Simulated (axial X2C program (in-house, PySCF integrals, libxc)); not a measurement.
**Low determinants of Rg⁺**

Calculated with an axial X2C code built on PySCF integrals, basis dyall-cv3z (cores contracted in-house), spin-free (one-electron X2C) and two-component (2c, atomic mean-field Coulomb and Gaunt terms). Energies in eV from the lowest row of each column (rows without correlated energies are left out; n/a marks j-coupled starts, which PBE0 does not hold); electrons by l are Mulliken totals of the Hartree–Fock solution, and PBE0 can relax to another configuration under the same block occupation. Coupled cluster uses truncated natural virtuals with an MP2 remainder. Frozen shells in the correlated columns: 6 s, 5 p, 3 d, 2 f.

The low spin-free determinants:

| electrons by l | M_S, M_L | HF | MP2 | CCSD(T) | PBE0 |
| --- | --- | --- | --- | --- | --- |
| s14 p30 d38 f28 | 1, 2 | 0.00 | 0.00 | 0.00 | 0.00 |
| s14 p30 d38 f28 | 1, 3 | 0.05 | 0.02 | 0.03 | 0.14 |
| s14 p30 d38 f28 | 1, 0 | 0.20 | 0.17 | 0.12 | 0.10 |
| s13.8 p30 d38.2 f28 | 0, 2 | 0.48 | 0.41 | 0.31 | 0.32 |
| s14 p30 d38 f28 | 1, 1 | 0.61 | 0.43 | 0.33 | 0.29 |
| s13.6 p30 d38.4 f28 | 1, 1 | 0.98 | 0.74 | 0.65 | 0.44 |

And the two-component ones:

| electrons by l | 2M_J | HF | MP2 | CCSD(T) | PBE0 |
| --- | --- | --- | --- | --- | --- |
| s14 p30 d38 f28 | 6 | 0.03 | 0.03 | 0.00 | 0.00 |
| s14 p30 d38 f28 | 8 | 0.00 | 0.00 | 0.01 | 0.03 |
| s14 p30 d38 f28 | 2 | 0.13 | 0.14 | 0.08 | 0.19 |
| s14 p30 d38 f28 | 4 | 0.31 | 0.24 | 0.17 | 0.16 |
| s13.9 p30 d38.1 f28 | 4 | 0.47 | 0.41 | 0.32 | 0.43 |
| s14 p30 d38 f28 | 2 | 0.74 | 0.53 | 0.38 | 0.36 |

Spin-free rows of one term, and 2c rows of one J level, should be degenerate; broken spherical symmetry, the missing current term of PBE0 and determinants that mix terms or J levels spread them. The search is wide but not exhaustive and can miss a configuration; gaps between s and d configurations can be off by some tenths of an eV with this basis and core.

The run took 7.4 min on 1 thread of Intel(R) Xeon(R) 6975P-C (Granite Rapids), with other jobs on the host.
